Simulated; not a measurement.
`C[SiH2]BBr` + `O=C[SeH]` → `BBr` + `C[SiH2][Se]C=O`  (redistribution)

Gas-phase electronic energies from the program, PBE0-D4/def2-TZVP geometries. CBS: MP2 limit from def2 TZ/QZ plus the TZ coupled-cluster correction, frozen cores. Functionals use def2-TZVPP. B3LYP here is the variant with VWN-RPA as its local correlation; programs differ in this. For Br, Se outer-core shells are correlated without core-valence functions, which leaves a few kJ/mol of doubt a bond. Scalar relativity is left out up to krypton. Each species was taken in one conformer, which may not be the lowest.

Q: Is it downhill or uphill in electronic energy at CCSD(T)/CBS, and by how much? (An estimate is asked.)

A: The calculation gave: Downhill: ΔE = -81.4 kJ/mol.

Q: What do these levels give: PBE0-D4, B3LYP-D4, B2PLYP, PBE, r2SCAN, PBE0, HF/def2-TZVPP, CCSD(T)/def2-TZVPP, HF/def2-QZVPP, MP2/def2-QZVPP, SCS-MP2/def2-QZVPP, CCSD/CBS(def2)? (Best estimate.)

A: The calculation gave: PBE0-D4 -75.7, B3LYP-D4 -77.3, B2PLYP -80.3, PBE -71.1, r2SCAN -77.0, PBE0 -74.8, HF/def2-TZVPP -82.5, CCSD(T)/def2-TZVPP -76.8, HF/def2-QZVPP -82.8, MP2/def2-QZVPP -90.3, SCS-MP2/def2-QZVPP -86.3, CCSD/CBS(def2) -80.4 kJ/mol.

Largest T1 diagnostic among the species: 0.015.

From PBE to PBE0 (25 % exact exchange), in def2-TZVPP and without D4, ΔE moves by −3.7 kJ/mol.

Wall-clock times of runs on species here (4 to 11 atoms): PBE0-D4/def2-TZVPP single point (4 runs), 1.4 to 4.2 s each; CCSD(T)/def2-TZVPP single point (4 runs), 4.1 s to 5.9 min each. They ran on 2 to 4 threads of various Arm Neoverse and Intel Xeon processors (where recorded). Some hosts were shared, and the program was a development build.
